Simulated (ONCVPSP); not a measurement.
## Logarithmic derivatives: No (Z = 102), ONCV

| Item | Value |
| --- | --- |
| Element | No |
| Generator | ONCVPSP 4.0.1 |
| Type | optimised norm-conserving Vanderbilt (ONCV) |
| Functional | PBE |
| Relativity | scalar-relativistic |
| Frozen core | [Xe] 4f14 5d10 |
| Valence charge | 24 |
| Reference configuration | 5f14 6s2 6p6 7s1.5 7p0.5 |
| Partial waves | 6s+7s: rc 1.90 bohr, ncon 4, nbas 7, qcut 6.4 1/bohr, 2 projectors; 6p+7p: rc 2.55 bohr, ncon 5, nbas 8, qcut 6.1 1/bohr, 2 projectors; d scattering state at 0.07 Ha: rc 2.60 bohr, ncon 4, nbas 8, qcut 4 1/bohr, 2 projectors, debl 0.3 Ha; 5f: rc 1.35 bohr, ncon 3, nbas 8, qcut 10.3 1/bohr, 3 projectors, debl 4 Ha |
| Local potential | polynomial inside 1.35 bohr (lpopt 5, dvloc0 4 Ha) |
| Core correction | Teter function, fcfact 1.75, rcfact 1.05 |

In the d channel the program set the typed energies aside and used 0.050, 0.350 Ha.

The phase is arctan(r·R′/R) of the radial function R(r), unwrapped; energies in Ha, scanned from -4 to 5 Ha. A pole is an energy at which the radial function vanishes at the test radius. The pseudo phase is shifted by a multiple of π to meet the all-electron one at the reference energy, and phase errors are pseudo minus all-electron; the curves can meet again beyond the range given. Levels narrower than the energy grid can be missing from the lists of poles.

Q: For each channel, where are the poles, and over which energies does the pseudopotential scatter like the atom?

A:

```
channel  radius (bohr)  reference energy (Ha)  poles, all-electron  poles, pseudo  unbroken range about the reference energy with phases within 0.05 rad  phase error 1 Ha above the reference energy (rad)
      s           1.93                  -0.18                -2.05    -2.05, 4.41                                                              below 4.4                                             -0.001
      p           2.59                  -0.05          -0.82, 2.96    -0.82, 2.91                                                              below 4.1                                             -0.001
      d           2.64                   0.05           0.69, 4.49     0.69, 4.28                                                        the whole range                                             -0.000
      f           1.37                  -0.25                 0.83           0.83                                                        the whole range                                             -0.000
```

Note: no bound ghost flagged; GHOST(+) flagged for s at 124.6 eV.

Phases in the s channel:

```json
{"E (Ha)": "-3.98", "all-electron": "1.227", "pseudo": "1.227"}
{"E (Ha)": "-3.50", "all-electron": "1.115", "pseudo": "1.115"}
{"E (Ha)": "-3.02", "all-electron": "0.698", "pseudo": "0.698"}
{"E (Ha)": "-2.54", "all-electron": "-1.116", "pseudo": "-1.116"}
{"E (Ha)": "-2.06", "all-electron": "-1.566", "pseudo": "-1.566"}
{"E (Ha)": "-1.58", "all-electron": "-1.702", "pseudo": "-1.702"}
{"E (Ha)": "-1.10", "all-electron": "-1.794", "pseudo": "-1.794"}
{"E (Ha)": "-0.62", "all-electron": "-1.889", "pseudo": "-1.889"}
{"E (Ha)": "-0.14", "all-electron": "-2.024", "pseudo": "-2.024"}
{"E (Ha)": "0.34", "all-electron": "-2.272", "pseudo": "-2.272"}
{"E (Ha)": "0.82", "all-electron": "-2.827", "pseudo": "-2.828"}
{"E (Ha)": "1.30", "all-electron": "-3.675", "pseudo": "-3.679"}
{"E (Ha)": "1.78", "all-electron": "-4.159", "pseudo": "-4.163"}
{"E (Ha)": "2.26", "all-electron": "-4.373", "pseudo": "-4.378"}
{"E (Ha)": "2.74", "all-electron": "-4.486", "pseudo": "-4.492"}
{"E (Ha)": "3.22", "all-electron": "-4.556", "pseudo": "-4.564"}
{"E (Ha)": "3.70", "all-electron": "-4.605", "pseudo": "-4.617"}
{"E (Ha)": "4.18", "all-electron": "-4.642", "pseudo": "-4.669"}
{"E (Ha)": "4.66", "all-electron": "-4.672", "pseudo": "-6.711"}
```

The ONCVPSP run behind this needed 14 s of wall time on one thread (processor not recorded).
